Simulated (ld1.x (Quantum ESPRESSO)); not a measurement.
# Pseudopotential generation for Pt (Z = 78): ultrasoft, PBEsol, scalar-relativistic.

- Element: platinum
- Generator: ld1.x (Quantum ESPRESSO) 7.5
- Type: ultrasoft
- Functional: PBEsol
- Relativity: scalar-relativistic
- Frozen core: [Kr] 4d10 4f14
- Valence charge: 18
- Reference configuration: 5s2 5p6 5d8 6s0 6p0 (charge +2)
- Partial waves: 5s (bound): rcut 1.30, rcutus 1.40 bohr; 6s (bound, empty): rcut 1.30, rcutus 1.40 bohr; 5p (bound): rcut 1.40, rcutus 1.80 bohr; 6p (bound, empty): rcut 1.40, rcutus 1.80 bohr; 5d (bound): rcut 1.45, rcutus 1.75 bohr; 5d channel at -0.25 Ry: rcut 1.45, rcutus 1.75 bohr
- Local potential: all-electron potential smoothed inside 1.30 bohr (lloc = -1)
- Core correction: Bessel-smoothed model core inside 1.05 bohr
- Augmentation charge: PSQ, radius 1.40 bohr

All-electron outer shells of the reference configuration (PBEsol, scalar-relativistic, ld1.x):

| shell | level (eV) | outermost node (bohr) | outermost maximum (bohr) |
| --- | --- | --- | --- |
| 5s | -122.83 | 0.49 | 0.87 |
| 4f | -91.16 | – | 0.38 |
| 5p | -76.87 | 0.53 | 0.98 |
| 5d | -25.91 | 0.57 | 1.24 |
| 6s | -22.13 | 1.13 | 2.18 |
| 6p | -14.23 | 1.33 | 2.73 |

Task: Is a potential produced?

Result: No. ld1.x (Quantum ESPRESSO) 7.5 stopped with "compute_q_3bess: problem with the q_i coefficients": no Bessel wave vectors were found for the pseudised augmentation function at its matching radius. Before that it printed "qmax not found".

Time and hardware: the run behind this lasted 0.65 s of wall time on one thread (processor not recorded).
